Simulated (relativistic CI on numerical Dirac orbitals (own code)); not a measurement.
**Slater and spin-orbit integrals, Th62+**

Method of calculation: Dirac-Coulomb-Breit CI, KLI orbitals optimised for each configuration, model QED (radiative potential, 1s self-energy scaled to tabulated hydrogen-like ionisation energies), unscaled Slater integrals (own radial code, finite nucleus).

Slater integrals F^k, G^k are unscaled and averaged over j, outside the closed core [Ne]; ζ comes from projecting the Hamiltonian with its Breit term on Σ l·s of the shell.

- 3s2 3p6 3d9 4s: ζ(3d) = 547970, G^2(3d,4s) = 82568 cm⁻¹; <r>(3d) = 0.1367, <r^2>(3d) = 0.02169, <r>(4s) = 0.2912, <r^2>(4s) = 0.09568 (bohr units).
- 3s2 3p6 3d9 4p: ζ(3d) = 548060, F^2(3d,4p) = 248250, G^1(3d,4p) = 79402, G^3(3d,4p) = 81094, ζ(4p) = 1.5727e+06 cm⁻¹; <r>(3d) = 0.1367, <r^2>(3d) = 0.02169, <r>(4p) = 0.3003, <r^2>(4p) = 0.1026 (bohr units).
- 3s2 3p6 3d9 4d: ζ(3d) = 547890, F^2(3d,4d) = 266340, F^4(3d,4d) = 137180, G^0(3d,4d) = 82558, G^2(3d,4d) = 107710, G^4(3d,4d) = 85817, ζ(4d) = 195600 cm⁻¹; <r>(3d) = 0.1367, <r^2>(3d) = 0.0217, <r>(4d) = 0.2956, <r^2>(4d) = 0.1002 (bohr units).

Averages of the first 10 configurations, taken without configuration mixing, which lowers the lowest level and can move excited configurations by several eV; other configurations of the list can lie among them:

```json
{"Configuration": "3s2 3p6 3d10", "Parity": "even", "States": "1", "Average energy above the lowest level (eV)": "0.3"}
{"Configuration": "3s2 3p6 3d9 4s", "Parity": "even", "States": "20", "Average energy above the lowest level (eV)": "2628.0"}
{"Configuration": "3s2 3p6 3d9 4p", "Parity": "odd", "States": "60", "Average energy above the lowest level (eV)": "2961.9"}
{"Configuration": "3s2 3p6 3d9 4d", "Parity": "even", "States": "100", "Average energy above the lowest level (eV)": "3296.5"}
{"Configuration": "3s2 3p5 3d10 4s", "Parity": "odd", "States": "12", "Average energy above the lowest level (eV)": "3512.1"}
{"Configuration": "3s2 3p6 3d9 4f", "Parity": "odd", "States": "140", "Average energy above the lowest level (eV)": "3539.5"}
{"Configuration": "3s2 3p5 3d10 4p", "Parity": "even", "States": "36", "Average energy above the lowest level (eV)": "3846.3"}
{"Configuration": "3s2 3p6 3d8 4s2", "Parity": "even", "States": "45", "Average energy above the lowest level (eV)": "5303.6"}
{"Configuration": "3s2 3p5 3d10 4d", "Parity": "odd", "States": "60", "Average energy above the lowest level (eV)": "4179.9"}
{"Configuration": "3s2 3p6 3d8 4s 4p", "Parity": "odd", "States": "540", "Average energy above the lowest level (eV)": "5629.0"}
```

Cost: the calculation behind this took 1.2 s of wall time on one thread (processor not recorded).
